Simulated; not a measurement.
`BCC(Cl)Cl`, relaxed with RKS PBE0-D4/def2-TZVP from a PBE-D4/def2-SVP geometry. The force threshold is 0.005 eV/Å; the program also tests the step.

Total charge 0; spin multiplicity 1.

Start:

```xyz
10

B     1.258    0.841    0.102
C     0.275   -0.342    0.393
C    -1.009   -0.343   -0.412
Cl   -1.978    1.126    0.000
Cl   -1.982   -1.837   -0.140
H     2.171    1.066    0.875
H     1.175    1.491   -0.923
H     0.049   -0.460    1.475
H     0.871   -1.254    0.131
H    -0.829   -0.289   -1.501
```

```
        step  energy (eV)  largest force (eV/Å)  largest move (Å)
           1  -27866.6060                 0.571             0.000
           2  -27866.6447                 0.236             0.024
           3  -27866.6505                 0.086             0.016
           4  -27866.6509                 0.035             0.006
           5  -27866.6511                 0.031             0.015
6 (rejected)  -27866.6510                 0.041             0.018
           7  -27866.6512                 0.009             0.009
           8  -27866.6512                 0.003             0.005
           9  -27866.6512                 0.005             0.004
```

End:

```xyz
10

B     1.256    0.833    0.096
C     0.272   -0.336    0.396
C    -0.999   -0.338   -0.410
Cl   -1.980    1.092   -0.003
Cl   -1.950   -1.820   -0.158
H     2.177    1.025    0.833
H     1.148    1.497   -0.893
H     0.043   -0.425    1.463
H     0.844   -1.250    0.157
H    -0.812   -0.277   -1.479
```

Run time 34 s (4 threads of an Arm Neoverse V1 on a shared host); peak host memory 0.54 GiB.
